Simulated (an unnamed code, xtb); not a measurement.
**Relative energy of two structures of C4H7Ga**

Structure a: `CCC#[C][GaH2]`, a singlet. Structure b: a singlet given by its coordinates. Both are isolated molecules in the gas phase, relaxed with B3LYP-D3(BJ)/def2-SVP.

a (Å):

```xyz
12

C    -1.2464   -1.9615    1.5605
C    -2.1047   -1.3705    0.4314
C    -1.3893   -0.4190   -0.4142
C    -0.7663    0.3737   -1.1089
Ga    0.1958    1.6155   -2.2005
H    -1.8368   -2.6683    2.1638
H    -0.8717   -1.1679    2.2246
H    -0.3763   -2.4976    1.1519
H    -2.5012   -2.1815   -0.2058
H    -2.9924   -0.8677    0.8558
H    -0.5334    2.2591   -3.4302
H     1.6822    1.9488   -1.8296
```

b (Å):

```csv
atom,x (Å),y (Å),z (Å)
C,-0.1077,-0.5444,0.4178
C,-1.0490,-1.6550,-0.1577
C,-1.8854,-0.5597,-0.8632
C,-1.1736,0.5190,-0.0109
Ga,0.1586,-0.6662,2.4517
H,-1.6327,-2.1883,0.6183
H,0.8158,-0.4513,-0.1772
H,-0.5834,-2.4212,-0.7971
H,-1.6253,-0.4728,-1.9298
H,-2.9828,-0.6282,-0.7797
H,-1.8081,0.8738,0.8250
H,-0.8029,1.4118,-0.5383
```

Close contacts (Å): C1–C2 1.57, C1–C4 1.57, C1–Ga5 2.05, C2–C3 1.55, C3–C4 1.55, C1–H7 1.10, C2–H6 1.11, C2–H8 1.10, C3–H9 1.10, C3–H10 1.10, C4–H11 1.11, C4–H12 1.10.

Problem. Estimate E(b) − E(a) at the level CCSD(T)/def2-SVP + ΔMP2/def2-TZVPP.

Solution. Calculated at CCSD(T)/def2-SVP + ΔMP2/def2-TZVPP: E(b) − E(a) = −5.9 kcal/mol, so structure b lies lower.

How the difference moves with the method:

```tsv
level	geometry	E(b) − E(a) (kcal/mol)	departure from the last row (kcal/mol)	job, with rough time for the two
GFN2-xTB	GFN2-xTB	−31.8	−25.9	optimisation
HF/STO-3G	GFN2-xTB	+7.5	+13.4	single point, 2 s
r2SCAN-D4/def2-SVP	GFN2-xTB	−7.0	−1.2	single point, 4.4 s
B3LYP-D3(BJ)/def2-SVP	B3LYP-D3(BJ)/def2-SVP	−12.8	−6.9	optimisation, 2.3 min
HF/def2-SVP	B3LYP-D3(BJ)/def2-SVP	−1.2	+4.7	part of the CCSD(T) run
MP2/def2-SVP	B3LYP-D3(BJ)/def2-SVP	−4.0	+1.9	part of the CCSD(T) run
CCSD(T)/def2-SVP	B3LYP-D3(BJ)/def2-SVP	−7.1	−1.2	single point
CCSD(T)/def2-SVP + ΔMP2/def2-TZVPP	B3LYP-D3(BJ)/def2-SVP	−5.9		single point, 63 s
```

HF/STO-3G puts the two in the other order. The largest departure from CCSD(T)/def2-SVP + ΔMP2/def2-TZVPP is that of GFN2-xTB, 25.9 kcal/mol. The last row adds to CCSD(T) the change of the MP2 difference between the two basis sets, here +1.2 kcal/mol.

With thermal terms from frequencies at re-optimised GFN2-xTB minima (ideal gas, soft modes damped towards free rotors, one conformer each, 298.15 K, 1 atm): on the last row, ΔE + ΔZPE = +1.5, ΔH = +0.1, ΔG = +2.9 kcal/mol. The zero-point term alone reverses the order. The free energy reverses the electronic order.

The correlated steps freeze 13 core orbitals; the filled d shell of Ga is correlated, in a basis made for valence electrons. Codes used: unnamed code, xtb 6.7.1; the last row on 2 threads of Intel(R) Xeon(R) Processor @ 2.70GHz on a shared host.
